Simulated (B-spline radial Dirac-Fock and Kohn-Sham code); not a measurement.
**Core and valence levels of Cm³⁺**

System: Cm³⁺ in the configuration [Rn] 5f6 6d1 (not the ground configuration); nuclear rms radius 5.8153 fm (A = 247).

Input file task.json (cfg lists n, l and occupation; rrms is the nuclear radius in fm):

```json
{"items": [{
  "Z": 96,
  "q": 3,
  "cfg": [[1, 0, 2], [2, 0, 2], [2, 1, 6], [3, 0, 2], [3, 1, 6], [3, 2, 10], [4, 0, 2], [4, 1, 6], [4, 2, 10], [4, 3, 14], [5, 0, 2], [5, 1, 6], [5, 2, 10], [5, 3, 6], [6, 0, 2], [6, 1, 6], [6, 2, 1]],
  "A": 247,
  "rrms": 5.8153,
  "do": ["binding"]
}]}
```

Launch: `python xray_run.py task.json out`

Calculated with a B-spline atomic structure program, using Dirac-Fock (average of configuration) total-energy differences with a finite nucleus, the Breit interaction including its frequency dependence, and self-energy and vacuum-polarisation corrections. Correlation and solid-state effects are left out. Energies are counted from the vacuum level.

All terms are in eV, carry their sign (relaxation lowers the binding energy) and add up to the binding energy; ⟨r⟩ is the mean radius of the orbital in the initial state.

| subshell | −ε (Koopmans) | relaxation | Gaunt | retardation | self-energy | vacuum polarisation | binding energy | ⟨r⟩ (bohr) |
| --- | --- | --- | --- | --- | --- | --- | --- | --- |
| K | 129234.6 | -108.77 | -617.47 | 60.03 | -406.77 | 108.31 | 128270.0 | 0.013 |
| L1 | 24759.3 | -65.17 | -76.79 | 6.06 | -68.50 | 17.72 | 24572.6 | 0.053 |
| L2 | 23886.3 | -71.33 | -129.01 | 11.87 | -7.48 | 2.43 | 23692.8 | 0.043 |
| L3 | 19142.1 | -64.35 | -79.83 | 19.49 | -6.36 | -0.51 | 19010.5 | 0.053 |
| M1 | 6449.9 | -37.22 | -15.47 | 1.24 | -16.11 | 4.18 | 6386.6 | 0.138 |
| M2 | 6052.3 | -38.94 | -25.87 | 1.91 | -2.19 | 0.64 | 5987.9 | 0.129 |
| M3 | 4936.4 | -35.09 | -15.49 | 3.99 | -1.72 | -0.16 | 4888.0 | 0.148 |
| M4 | 4316.6 | -38.98 | -11.51 | 1.14 | 0.98 | -0.18 | 4268.1 | 0.128 |
| M5 | 4097.5 | -37.75 | -8.10 | 1.25 | 0.44 | -0.17 | 4053.1 | 0.134 |
| N1 | 1756.9 | -17.72 | -3.62 | 0.29 | -4.35 | 1.14 | 1732.6 | 0.298 |
| N2 | 1574.0 | -17.93 | -6.16 | 0.43 | -0.51 | 0.16 | 1550.0 | 0.296 |
| N3 | 1273.2 | -15.92 | -3.30 | 0.97 | -0.39 | -0.06 | 1254.5 | 0.332 |
| N4 | 983.2 | -16.29 | -1.93 | 0.15 | 0.30 | -0.06 | 965.3 | 0.328 |
| N5 | 928.3 | -15.71 | -1.10 | 0.19 | 0.16 | -0.05 | 911.8 | 0.338 |
| N6 | 545.8 | -16.74 | 0.04 | -0.11 | 0.27 | -0.04 | 529.3 | 0.324 |
| N7 | 531.2 | -16.43 | 0.42 | -0.10 | 0.22 | -0.04 | 515.3 | 0.330 |
| O1 | 439.1 | -7.33 | -0.80 | 0.05 | -1.11 | 0.29 | 430.2 | 0.618 |
| O2 | 363.3 | -7.03 | -1.35 | 0.08 | -0.10 | 0.04 | 355.0 | 0.639 |
| O3 | 288.8 | -5.97 | -0.63 | 0.21 | -0.07 | -0.02 | 282.3 | 0.715 |
| O4 | 174.4 | -5.20 | -0.22 | 0.01 | 0.09 | -0.02 | 169.1 | 0.790 |
| O5 | 163.0 | -4.89 | -0.06 | 0.02 | 0.06 | -0.02 | 158.1 | 0.817 |
| O6,7 | 42.24 | -2.71 | 0.15 | -0.03 | 0.04 | -0.01 | 39.69 | 1.160 |
| P1 | 94.68 | -1.53 | -0.15 | 0.01 | -0.24 | 0.06 | 92.84 | 1.351 |
| P2 | 69.39 | -1.31 | -0.23 | 0.01 | -0.02 | 0.01 | 67.86 | 1.476 |
| P3 | 55.49 | -0.89 | -0.09 | 0.03 | -0.01 | 0.00 | 54.53 | 1.687 |
| P4,5 | 28.59 | -0.25 | 0.00 | 0.00 | 0.01 | 0.00 | 28.35 | 2.391 |

For the deepest level, K (1s), the Breit terms make up -0.435 % of the binding energy, QED -0.233 % and orbital relaxation -0.085 %.

Spin-orbit splittings: 2p 4682.3 eV, 3p 1099.9 eV, 3d 214.9 eV, 4p 295.5 eV, 4d 53.54 eV, 4f 13.97 eV, 5p 72.62 eV, 5d 11.01 eV.
